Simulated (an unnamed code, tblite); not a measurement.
Isomers of Ge3F6 (singlet), found by a short tight-binding search and relaxed with PBE-D4/def2-SVP in the unnamed code.

The xTB rows come from tblite. Correlated methods freeze 33 core orbitals; core or outer-core shells of Ge are correlated, in sets that lack core-valence functions.

Other spin states weren't relaxed.

A:

```xyz
9

Ge    1.8134    0.4782    1.1308
Ge   -1.2824   -1.1890    1.1054
Ge   -0.3028    0.9665   -1.8891
F    -0.0291    0.2638    1.7850
F    -1.0416   -0.4741   -0.7387
F    -2.6720   -0.1265    1.3843
F     1.0536    1.3734   -0.4584
F     0.7895   -0.1409   -2.7274
F     1.6713   -1.1515    0.4081
```

B:

```xyz
9

Ge    1.887    0.093   -1.055
Ge    0.174   -0.136    2.221
Ge   -1.768   -0.491   -0.703
F     0.129   -0.803   -1.274
F    -1.919    0.955   -1.707
F     1.679   -0.155    0.926
F    -0.351   -1.773    1.721
F    -1.006    0.600    0.836
F     1.175    1.710   -0.967
```

C:

```xyz
9

Ge    1.101    1.909   -0.176
Ge    0.938   -1.468    0.920
Ge   -2.151    0.170   -0.377
F    -0.880    1.693   -0.123
F    -0.984   -0.896    0.820
F    -1.300   -0.327   -1.848
F     0.737   -2.681   -0.349
F     1.318   -0.026   -0.450
F     1.222    1.627    1.583
```

Problem. Estimate which lies lowest at each level, and how far above it the others are (kJ/mol).

Solution. 
```csv
level,A,B,C
GFN1-xTB,0.0,6.4,3.5
GFN2-xTB,0.0,6.1,4.6
HF/STO-3G,2.4,1.1,0.0
HF/def2-TZVP,0.0,2.9,1.2
PBE-D4/def2-SVP,2.4,0.0,0.4
PBE-D4/def2-TZVP,0.7,0.3,0.0
r2SCAN-D4/def2-TZVP,0.7,0.1,0.0
PBE0-D4/def2-SVP,1.3,0.0,0.1
PBE0-D4/def2-TZVP,0.4,0.5,0.0
MP2/def2-TZVP,0.9,0.6,0.0
```
Point groups (tolerance 0.1 Å): A not assigned, B not assigned, C not assigned. A and B have the same bonds, so they are conformers or stereoisomers. A and C have the same bonds, so they are conformers or stereoisomers. B and C have the same bonds, so they are conformers or stereoisomers. Lower isomers may exist.

Run times (inputs of 9 atoms), wall time on Intel Xeon at 2.5 GHz. For example: PBE0-D4/def2-SVP single point in the unnamed code (3 runs), 11 to 12 s each on 4 threads; r2SCAN-D4/def2-TZVP single point in the unnamed code (3 runs), 21 to 25 s each on 4 threads; MP2/def2-TZVP single point in the unnamed code (3 runs), 44 to 46 s each on 4 threads. The times give a sense of scale, and aren't a controlled comparison. The hosts were shared, and the unnamed code was a development build.
